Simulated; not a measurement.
Th2+, 88 electrons, occupied as [Rn] 5f1 6d1 (the NIST ground configuration).

All-electron calculation, scalar-relativistic Kohn-Sham, r2SCAN, spin-polarised, spherical densities, finite nucleus; open shells are filled with parallel spins first (spin-orbit coupling, left out, can overturn this in heavy ions); meta-GGA in the generalised Kohn-Sham scheme; Fermi nuclear charge, rms radius 5.7848 fm. Program: a radial shooting solver on a logarithmic mesh with Libxc functionals.

Energy parts (hartree):
part                       energy
total                 -26435.9662
kinetic                30782.6066
electron-nucleus      -66609.5669
Hartree                 9844.7121
exchange-correlation    -453.7181

Orbitals (lengths in bohr, moments of r in powers of bohr):
orbital  occ.  eigenvalue (hartree)      <r>
1s up       1             -4044.089  0.01410
1s down     1             -4044.089  0.01410
2s up       1             -751.5033  0.05922
2s down     1             -751.5025  0.05922
2p up       3             -629.2363  0.05487
2p down     3             -629.2358  0.05487
3s up       1             -189.1067   0.1526
3s down     1             -189.1032   0.1526
3p up       3             -154.8367   0.1564
3p down     3             -154.8329   0.1564
3d up       5             -123.9371   0.1423
3d down     5             -123.9339   0.1423
4s up       1             -48.08313   0.3317
4s down     1             -48.08087   0.3317
4p up       3             -36.83501   0.3561
4p down     3             -36.83340   0.3561
4d up       5             -25.08221   0.3705
4d down     5             -25.08026   0.3705
4f up       7             -12.52009   0.3704
4f down     7             -12.51651   0.3704
5s up       1             -10.86770   0.6999
5s down     1             -10.85498   0.6995
5p up       3              -7.45267   0.7867
5p down     3              -7.43507   0.7861
5d up       5              -3.72768   0.9329
5d down     5              -3.70425   0.9319
5f up       1              -0.50020    1.662
5f down     0              -0.45726    1.614
6s up       1              -2.10101    1.562
6s down     1              -2.07145    1.560
6p up       3              -1.28580    1.902
6p down     3              -1.24882    1.891
6d up       1              -0.51135    2.832
6d down     0              -0.44696    2.794
7s up       0              -0.51907    3.654
7s down     0              -0.44674    3.728
7p up       0              -0.34954    4.663

The highest occupied level is 5f up at -13.611 eV. The configuration is held as typed, so some empty levels lie below it. The spin density at the nucleus is -14.52 e/bohr^3 (1s 0.08, 2s -0.64, 3s -2.03, 4s 3.25, 5s -10.48, 6s -4.70). For comparison, the ionisation energy in NIST's Atomic Spectra Database is 18.32 eV (semi-empirical). In exact Kohn-Sham theory the highest level is minus the ionisation energy, but local and semilocal functionals leave it too shallow, through self-interaction and a potential that decays too fast; potentials with the right tail come closer.

Run on one thread of a shared host, so times are rough (Arm Neoverse V2): 0.31 s of CPU time, 0.31 s wall, 11 iterations on 2338 mesh points.
